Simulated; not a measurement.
Fm II, 99 electrons, occupied as [Rn] 5f12 7s1 (the NIST ground configuration).

All-electron calculation, scalar-relativistic Kohn-Sham, LDA (Slater exchange, Perdew-Wang correlation), spin-polarised, spherical densities, finite nucleus; open shells are filled with parallel spins first (spin-orbit coupling, left out, can overturn this in heavy ions); Fermi nuclear charge, rms radius 5.89 fm (estimated from 0.836 A^(1/3) + 0.57 fm). Program: a radial shooting solver on a logarithmic mesh with Libxc functionals.

Energy parts (hartree):
part                       energy
total                 -34675.9025
kinetic                42350.5585
electron-nucleus      -89231.7354
Hartree                12739.1139
exchange-correlation    -533.8395

Orbitals (lengths in bohr, moments of r in powers of bohr; <r^-3> diverges for s and p1/2; r(max) is where P^2 peaks):
[
 {"orbital": "1s up", "occ.": "1", "eigenvalue (hartree)": "-5235.445", "<1/r>": "143.6", "r(max)": "0.006927", "<r^2>": "0.0002052", "<r^-3>": "-"},
 {"orbital": "1s down", "occ.": "1", "eigenvalue (hartree)": "-5235.444", "<1/r>": "143.6", "r(max)": "0.006927", "<r^2>": "0.0002052", "<r^-3>": "-"},
 {"orbital": "2s up", "occ.": "1", "eigenvalue (hartree)": "-1011.938", "<1/r>": "33.92", "r(max)": "0.04228", "<r^2>": "0.003030", "<r^-3>": "-"},
 {"orbital": "2s down", "occ.": "1", "eigenvalue (hartree)": "-1011.937", "<1/r>": "33.92", "r(max)": "0.04228", "<r^2>": "0.003030", "<r^-3>": "-"},
 {"orbital": "2p up", "occ.": "3", "eigenvalue (hartree)": "-813.9338", "<1/r>": "26.91", "r(max)": "0.03708", "<r^2>": "0.002845", "<r^-3>": "68270"},
 {"orbital": "2p down", "occ.": "3", "eigenvalue (hartree)": "-813.9330", "<1/r>": "26.91", "r(max)": "0.03708", "<r^2>": "0.002845", "<r^-3>": "68270"},
 {"orbital": "3s up", "occ.": "1", "eigenvalue (hartree)": "-262.2799", "<1/r>": "12.39", "r(max)": "0.1204", "<r^2>": "0.01945", "<r^-3>": "-"},
 {"orbital": "3s down", "occ.": "1", "eigenvalue (hartree)": "-262.2697", "<1/r>": "12.39", "r(max)": "0.1204", "<r^2>": "0.01945", "<r^-3>": "-"},
 {"orbital": "3p up", "occ.": "3", "eigenvalue (hartree)": "-208.3479", "<1/r>": "10.45", "r(max)": "0.1253", "<r^2>": "0.02162", "<r^-3>": "17120"},
 {"orbital": "3p down", "occ.": "3", "eigenvalue (hartree)": "-208.3372", "<1/r>": "10.45", "r(max)": "0.1253", "<r^2>": "0.02162", "<r^-3>": "17120"},
 {"orbital": "3d up", "occ.": "5", "eigenvalue (hartree)": "-167.3450", "<1/r>": "9.592", "r(max)": "0.1029", "<r^2>": "0.01815", "<r^-3>": "1750"},
 {"orbital": "3d down", "occ.": "5", "eigenvalue (hartree)": "-167.3363", "<1/r>": "9.592", "r(max)": "0.1029", "<r^2>": "0.01815", "<r^-3>": "1750"},
 {"orbital": "4s up", "occ.": "1", "eigenvalue (hartree)": "-70.05449", "<1/r>": "5.434", "r(max)": "0.2670", "<r^2>": "0.08820", "<r^-3>": "-"},
 {"orbital": "4s down", "occ.": "1", "eigenvalue (hartree)": "-70.04689", "<1/r>": "5.434", "r(max)": "0.2670", "<r^2>": "0.08821", "<r^-3>": "-"},
 {"orbital": "4p up", "occ.": "3", "eigenvalue (hartree)": "-52.49466", "<1/r>": "4.664", "r(max)": "0.2896", "<r^2>": "0.1055", "<r^-3>": "4704"},
 {"orbital": "4p down", "occ.": "3", "eigenvalue (hartree)": "-52.48755", "<1/r>": "4.664", "r(max)": "0.2896", "<r^2>": "0.1055", "<r^-3>": "4704"},
 {"orbital": "4d up", "occ.": "5", "eigenvalue (hartree)": "-36.88651", "<1/r>": "4.207", "r(max)": "0.2920", "<r^2>": "0.1141", "<r^-3>": "445.3"},
 {"orbital": "4d down", "occ.": "5", "eigenvalue (hartree)": "-36.87868", "<1/r>": "4.207", "r(max)": "0.2920", "<r^2>": "0.1140", "<r^-3>": "445.3"},
 {"orbital": "4f up", "occ.": "7", "eigenvalue (hartree)": "-21.08953", "<1/r>": "3.869", "r(max)": "0.2494", "<r^2>": "0.1078", "<r^-3>": "102.8"},
 {"orbital": "4f down", "occ.": "7", "eigenvalue (hartree)": "-21.07881", "<1/r>": "3.869", "r(max)": "0.2494", "<r^2>": "0.1078", "<r^-3>": "102.8"},
 {"orbital": "5s up", "occ.": "1", "eigenvalue (hartree)": "-16.28881", "<1/r>": "2.521", "r(max)": "0.5428", "<r^2>": "0.3589", "<r^-3>": "-"},
 {"orbital": "5s down", "occ.": "1", "eigenvalue (hartree)": "-16.25792", "<1/r>": "2.523", "r(max)": "0.5426", "<r^2>": "0.3585", "<r^-3>": "-"},
 {"orbital": "5p up", "occ.": "3", "eigenvalue (hartree)": "-10.63746", "<1/r>": "2.139", "r(max)": "0.6082", "<r^2>": "0.4644", "<r^-3>": "1222"},
 {"orbital": "5p down", "occ.": "3", "eigenvalue (hartree)": "-10.59970", "<1/r>": "2.140", "r(max)": "0.6079", "<r^2>": "0.4639", "<r^-3>": "1224"},
 {"orbital": "5d up", "occ.": "5", "eigenvalue (hartree)": "-5.28991", "<1/r>": "1.795", "r(max)": "0.6782", "<r^2>": "0.6278", "<r^-3>": "96.93"},
 {"orbital": "5d down", "occ.": "5", "eigenvalue (hartree)": "-5.24736", "<1/r>": "1.796", "r(max)": "0.6778", "<r^2>": "0.6274", "<r^-3>": "97.13"},
 {"orbital": "5f up", "occ.": "7", "eigenvalue (hartree)": "-0.46121", "<1/r>": "1.212", "r(max)": "0.8258", "<r^2>": "1.553", "<r^-3>": "11.39"},
 {"orbital": "5f down", "occ.": "5", "eigenvalue (hartree)": "-0.42017", "<1/r>": "1.208", "r(max)": "0.8256", "<r^2>": "1.574", "<r^-3>": "11.32"},
 {"orbital": "6s up", "occ.": "1", "eigenvalue (hartree)": "-2.47927", "<1/r>": "1.062", "r(max)": "1.139", "<r^2>": "1.751", "<r^-3>": "-"},
 {"orbital": "6s down", "occ.": "1", "eigenvalue (hartree)": "-2.44211", "<1/r>": "1.060", "r(max)": "1.140", "<r^2>": "1.758", "<r^-3>": "-"},
 {"orbital": "6p up", "occ.": "3", "eigenvalue (hartree)": "-1.19143", "<1/r>": "0.8062", "r(max)": "1.394", "<r^2>": "2.912", "<r^-3>": "177.6"},
 {"orbital": "6p down", "occ.": "3", "eigenvalue (hartree)": "-1.16173", "<1/r>": "0.8040", "r(max)": "1.397", "<r^2>": "2.920", "<r^-3>": "176.0"},
 {"orbital": "7s up", "occ.": "1", "eigenvalue (hartree)": "-0.37453", "<1/r>": "0.3620", "r(max)": "2.997", "<r^2>": "13.21", "<r^-3>": "-"},
 {"orbital": "7s down", "occ.": "0", "eigenvalue (hartree)": "-0.34373", "<1/r>": "0.3588", "r(max)": "2.997", "<r^2>": "13.62", "<r^-3>": "-"}
]

The highest occupied level is 7s up at -10.191 eV. The electron density at the nucleus is 1.362e+07 e/bohr^3 (large components only). For comparison, the ionisation energy in NIST's Atomic Spectra Database is 12.4 eV (semi-empirical). In exact Kohn-Sham theory the highest level is minus the ionisation energy, but local and semilocal functionals leave it too shallow, through self-interaction and a potential that decays too fast; potentials with the right tail come closer. The density falls to 0.001 e/bohr^3 at r = 4.33 bohr. Summed over all electrons, <r^2> = 66.56 bohr^2, which gives a Langevin (diamagnetic) susceptibility term of -52.7 x 10^-6 cm^3/mol. The spin density at the nucleus is 329.0 e/bohr^3 (1s 1.0, 2s -1.7, 3s -8.1, 4s 5.7, 5s -27.7, 6s 21.9, 7s 338.0). Spin moment in Bohr magnetons: 3.

Run time: the run behind this needed 0.38 s of wall time on one thread (processor not recorded).
